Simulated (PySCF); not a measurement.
**Core-level binding energies of `OCC1C=CC=C1`**

C6H8O.
SMILES with atom numbers: `[OH:1][CH2:2][CH:3]1[CH:4]=[CH:5][CH:6]=[CH:7]1`

Cartesian coordinates in Å at the PBE0-D3(BJ)/def2-SVP level; atoms count from 1:
```
atom  x, y, z in Å
O1    -1.5855    0.6668   -1.1155
C2    -1.3541    1.0682    0.1997
C3    -0.0839    0.4453    0.7950
C4     1.1553    0.6901   -0.0143
C5     1.7094   -0.4899   -0.3580
C6     0.8935   -1.5788    0.1888
C7    -0.1478   -1.0545    0.8695
H8    -1.3981   -0.2787   -1.1654
H9    -2.2065    0.8231    0.8670
H10   -1.2608    2.1662    0.1940
H11    0.0436    0.8620    1.8140
H12    1.5121    1.6838   -0.2880
H13    2.6143   -0.6301   -0.9515
H14    1.1157   -2.6411    0.0697
H15   -0.9264   -1.6046    1.4011
```

Level of theory: PySCF, delta-SCF UKS SCAN, pcX-2 on the ionised atom, pcseg-1 elsewhere, spin-free X2C. Vertical ΔSCF values, vacuum level as zero.

Task: List the computed XPS lines with their assignment.

Result: 
```
atom(s)             environment  level  binding energy (eV)  above the level's lowest (eV)  count
  C4/C7        alkene CH carbon   C 1s               289.97                           0.00      2
  C5/C6        alkene CH carbon   C 1s               290.35                          +0.38      2
     C3          allylic carbon   C 1s               290.96                          +0.99      1
     C2  carbinol carbon (C–OH)   C 1s               292.18                          +2.21      1
     O1          alcohol oxygen   O 1s               538.52                           0.00      1
```

The listed C 1s values span 2.21 eV, from C4/C7 (bonded to C (double bond), C and H) to C2 (bonded to O, C and 2 H). The widest gap between neighbouring values is 1.22 eV, between 290.96 and 292.18 eV. Summing the Pauling electronegativity differences to the bonded atoms, each weighted by its formal bond order, gives -0.35 for the lowest site and +0.19 for the highest; no listed site has a larger sum than the highest.

Task: Which photon energy gives electrons from C 1s of C2 a kinetic energy of 200 eV, and what is their de Broglie wavelength?

Result: hν = 292.18 + 200 = 492.18 eV, recoil neglected; λ = 12.264 Å/√(E/eV) = 0.87 Å.

Topologically equivalent atoms share the value of their first member; where this conformer doesn't relate them by symmetry, their own values could differ. Spin contamination (⟨S²⟩ against 0.75 for a pure doublet) is marked for C 1s of C5/C6 (0.86), which makes this value less certain. One conformer (not necessarily the lowest) at the PBE0-D3(BJ)/def2-SVP geometry, without solvent, vibrations or thermal averaging.

The PySCF run behind this (15 atoms in its input) needed 50 s of wall time on one thread (processor not recorded).
